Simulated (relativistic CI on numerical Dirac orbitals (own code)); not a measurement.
**Level scheme of Pa LXXXIX**

Method of calculation: Dirac-Coulomb-Breit CI, KLI orbitals optimised for each configuration, model QED (radiative potential, 1s self-energy scaled to tabulated hydrogen-like ionisation energies), unscaled Slater integrals (own radial code, finite nucleus).

CI space (outside the closed core 1s2): 2s, 2p, 3s, 3p, 3d, 4s, 4p, 4d, 4f, 5s, 5p, 5d, 5f, 5g. Levels of other configurations are missing.

The lowest level is 2s ²S1/2, with 100 % of that term; Hund's rules for 2s give ²S with J = 1/2, in agreement.

```tsv
No.	Configuration	Term	J	E (eV)	%	Next component (%)	Lifetime (s)	jj configuration (%)
1	2s	²S	1/2	0.0	100			2s (100)
2	2p	²P°	1/2	279.9	100		5.87e-11	2p1/2 (100)
3	2p	²P°	3/2	4244.7	100		1.32e-14	2p3/2 (100)
4	3s	²S	1/2	18279.1	100		1.08e-15	3s (100)
5	3p	²P°	1/2	18351.8	100		4.99e-16	3p1/2 (100)
6	3p	²P°	3/2	19537.1	100		9.30e-16	3p3/2 (100)
7	3d	²D	3/2	19548.2	100		2.11e-16	3d3/2 (100)
8	3d	²D	5/2	19851.5	100		2.48e-16	3d5/2 (100)
9	4s	²S	1/2	24470.5	100		1.66e-15	4s (100)
10	4p	²P°	1/2	24499.3	100		8.71e-16	4p1/2 (100)
11	4p	²P°	3/2	24993.7	100		1.47e-15	4p3/2 (100)
12	4d	²D	3/2	24998.5	100		4.79e-16	4d3/2 (100)
13	4f	²F°	5/2	25127.6	100		1.06e-15	4f5/2 (100)
14	4d	²D	5/2	25127.7	100		5.71e-16	4d5/2 (100)
15	4f	²F°	7/2	25189.0	100		1.12e-15	4f7/2 (100)
16	5s	²S	1/2	27257.3	100		2.70e-15	5s (100)
17	5p	²P°	1/2	27271.4	100		1.51e-15	5p1/2 (100)
18	5p	²P°	3/2	27521.6	100		2.41e-15	5p3/2 (100)
19	5d	²D	3/2	27524.1	100		9.15e-16	5d3/2 (100)
20	5f	²F°	5/2	27590.3	100		2.02e-15	5f5/2 (100)
21	5d	²D	5/2	27590.3	100		1.09e-15	5d5/2 (100)
22	5g	²G	7/2	27621.8	100		3.58e-15	5g7/2 (100)
23	5f	²F°	7/2	27621.9	100		2.14e-15	5f7/2 (100)
24	5g	²G	9/2	27640.4	100		3.67e-15	5g9/2 (100)
```

Energies count from the lowest computed level; ° marks odd parity; lifetimes are radiative, by E1, M1, E2, M2 decay to levels of this space only. Filled j subshells are mostly left out of the jj labels.

The mean weight of the leading LS term, summed over parents, in these 24 levels is 100 %, and that of the leading jj configuration (from the same eigenvectors) 100 %.

At this charge energies of transitions that change n are usually good to better than 1 %, and those within a shell (Δn = 0) to a few per cent.

Timing: the calculation behind this took 0.65 s on one thread (processor not recorded).
